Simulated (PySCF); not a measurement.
Highest orbital energy against ionisation energy along the noble gases

Calculated with PySCF 2.14, no spin-orbit coupling. Each cell gives −ε(HOMO) / ΔSCF in eV; NIST values include spin-orbit coupling, (s) semi-empirical, (t) theoretical.

| species | UHF | LDA | PBE | PBE0 | r2SCAN | NIST (lowest levels) |
| --- | --- | --- | --- | --- | --- | --- |
| Ne²⁺ (def2-TZVPPD, non-relativistic) | 64.145 / 61.862 | 52.137 / 63.638 | 52.548 / 63.890 | 55.757 / 63.748 | 53.402 / 63.630 | 63.423 |
| Ar²⁺ (def2-TZVPPD, non-relativistic) | 40.417 / 39.381 | 34.099 / 40.847 | 34.163 / 40.735 | 36.013 / 40.728 | 34.571 / 40.686 | 40.735 ± 0.012 (s) |
| Kr²⁺ (def2-TZVPPD, non-relativistic) | 35.102 / 34.294 | 29.955 / 35.784 | 29.845 / 35.486 | 31.445 / 35.506 | 30.283 / 35.587 | 35.838 ± 0.02 |
| Xe²⁺ (def2-TZVPPD with the def2 core potential (28 electrons), ECP) | 30.048 / 29.382 | 25.889 / 30.826 | 25.719 / 30.489 | 27.076 / 30.513 | 26.066 / 30.530 | 31.05 ± 0.04 (s) |
| Rn²⁺ (def2-TZVPPD with the def2 core potential (60 electrons), ECP) | 28.153 / 27.539 | 24.402 / 29.052 | 24.180 / 28.680 | 25.444 / 28.687 | 24.461 / 28.619 | 29.4 ± 1 (s) |

How far is −ε(HOMO) from ΔSCF on average for each method, and why?

UHF 1.08 eV; LDA -6.73 eV; PBE -6.56 eV; PBE0 -4.69 eV; r2SCAN -6.05 eV. Hartree-Fock orbital energies lack relaxation and so exceed the ΔSCF value; semilocal functionals have convex E(N) from self-interaction, so their HOMO lies far too high; exact exchange moves hybrids part of the way back.
